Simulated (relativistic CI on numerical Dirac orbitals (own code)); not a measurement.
# Calculated levels, Rg CVIII

These numbers are calculated, not measured: Dirac-Coulomb-Breit CI, orbitals from a KLI potential per configuration, model QED (radiative potential, 1s self-energy scaled to tabulated hydrogen-like ionisation energies up to Z = 110 and extrapolated), unscaled Slater integrals (own radial code, finite nucleus).

CI space (outside the closed core 1s2): 2s2, 2s 2p, 2p2, 2p 3s, 2p 3p, 2s 3s, 2s 3p, 2s 3d, 2s 4s, 2s 4p, 2s 4d, 2s 4f, 3s2, 3s 3p, 3p2. Levels of other configurations are missing.

| No. | Configuration | Term | J | E (eV) | % | Next component (%) | Lifetime (s) |
| --- | --- | --- | --- | --- | --- | --- | --- |
| 1 | 2s2 | 1S | 0 | 0.0 | 98 | 1 2p2 3P |  |
| 2 | 2s 2p | 3P° | 0 | 298.3 | 100 |  |  |
| 3 | 2s 2p | 3P° | 1 | 336.9 | 68 | 32 1P° | 1.45e-10 |
| 4 | 2p2 | 3P | 0 | 863.1 | 66 | 32 1S | 7.14e-12 |
| 5 | 2s 2p | 3P° | 2 | 11273.6 | 100 |  | 1.88e-13 |
| 6 | 2s 2p | 1P° | 1 | 11440.8 | 68 | 32 3P° | 8.83e-16 |
| 7 | 2p2 | 3P | 1 | 11732.3 | 100 |  | 1.17e-15 |
| 8 | 2p2 | 1D | 2 | 11741.0 | 66 | 34 3P | 1.20e-15 |
| 9 | 2p2 | 3P | 2 | 22767.1 | 66 | 34 1D | 5.94e-16 |
| 10 | 2p2 | 1S | 0 | 22890.6 | 67 | 33 3P | 5.69e-16 |
| 11 | 2s 3s | 3S | 1 | 30844.1 | 100 |  | 3.50e-16 |
| 12 | 2s 3s | 1S | 0 | 30925.5 | 99 | 1 2p 3p 3P | 4.20e-16 |
| 13 | 2s 3p | 3P° | 1 | 30973.1 | 65 | 33 1P° | 2.64e-16 |
| 14 | 2s 3p | 3P° | 0 | 30984.4 | 100 |  | 2.52e-14 |
| 15 | 2p 3s | 3P° | 0 | 31202.5 | 100 |  | 4.46e-16 |
| 16 | 2p 3s | 3P° | 1 | 31205.4 | 66 | 33 1P° | 3.82e-16 |
| 17 | 2p 3p | 3D | 1 | 31253.5 | 74 | 22 1P | 1.72e-16 |
| 18 | 2p 3p | 3P | 0 | 31391.9 | 66 | 33 1S | 1.65e-16 |
| 19 | 2s 3p | 3P° | 2 | 34242.4 | 100 |  | 5.39e-15 |
| 20 | 2s 3p | 1P° | 1 | 34257.6 | 67 | 33 3P° | 4.56e-16 |
| 21 | 2s 3d | 3D | 1 | 34291.1 | 100 |  | 9.09e-17 |
| 22 | 2s 3d | 3D | 2 | 34291.4 | 62 | 38 1D | 8.62e-17 |
| 23 | 2p 3p | 3D | 2 | 34570.3 | 50 | 33 1D | 7.42e-16 |
| 24 | 2p 3p | 3P | 1 | 34574.0 | 50 | 30 3S | 6.25e-16 |
| 25 | 2s 3d | 3D | 3 | 34970.7 | 100 |  | 1.15e-16 |
| 26 | 2s 3d | 1D | 2 | 34996.2 | 62 | 38 3D | 1.12e-16 |
| 27 | 2s 4s | 3S | 1 | 41076.4 | 100 |  | 5.58e-16 |
| 28 | 2s 4s | 1S | 0 | 41105.4 | 100 |  | 5.91e-16 |
| 29 | 2s 4p | 3P° | 1 | 41125.2 | 67 | 33 1P° | 4.12e-16 |
| 30 | 2s 4p | 3P° | 0 | 41128.6 | 100 |  | 1.07e-15 |
| 31 | 2p 3s | 3P° | 2 | 42287.0 | 100 |  | 3.98e-16 |
| 32 | 2p 3s | 1P° | 1 | 42300.9 | 65 | 32 3P° | 2.53e-16 |
| 33 | 2p 3p | 3D | 2 | 42388.6 | 49 | 33 1D | 1.49e-16 |
| 34 | 2p 3p | 3P | 1 | 42392.5 | 50 | 29 3S | 1.51e-16 |
| 35 | 2s 4p | 3P° | 2 | 42472.3 | 100 |  | 3.93e-15 |
| 36 | 2s 4p | 1P° | 1 | 42481.5 | 65 | 32 3P° | 6.86e-16 |
| 37 | 2s 4d | 3D | 1 | 42491.0 | 100 |  | 2.06e-16 |
| 38 | 2s 4d | 3D | 2 | 42492.0 | 61 | 38 1D | 2.08e-16 |
| 39 | 2s 4d | 3D | 3 | 42782.1 | 100 |  | 2.60e-16 |
| 40 | 2s 4d | 1D | 2 | 42791.8 | 62 | 38 3D | 2.52e-16 |
| 41 | 2s 4f | 3F° | 3 | 42792.0 | 57 | 43 1F° | 4.72e-16 |
| 42 | 2s 4f | 3F° | 2 | 42794.2 | 100 |  | 4.71e-16 |
| 43 | 2s 4f | 3F° | 4 | 42927.2 | 100 |  | 5.09e-16 |
| 44 | 2s 4f | 1F° | 3 | 42929.9 | 57 | 43 3F° | 5.11e-16 |
| 45 | 2p 3p | 3D | 3 | 45635.7 | 100 |  | 3.98e-16 |

Energies count from the lowest computed level; ° marks odd parity; lifetimes are radiative, by E1, M1, E2, M2 decay to levels of this space only; some are left blank where a channel outside the calculation adds to the decay or the decay crosses a small, uncertain gap.

The mean weight of the leading LS term, summed over parents, in these 45 levels is 80 %, and that of the leading jj configuration (from the same eigenvectors) 100 %, so jj coupling describes them better and the LS labels are nominal.

At this charge energies of transitions that change n are usually good to better than 1 %, and those within a shell (Δn = 0) to a few per cent.

LS names give the leading component of a level, which can be under half, so a name can repeat, a term be missing and a line seem to break the LS rules.

Time and hardware: the run behind this took 0.75 s of wall time on one thread (processor not recorded).
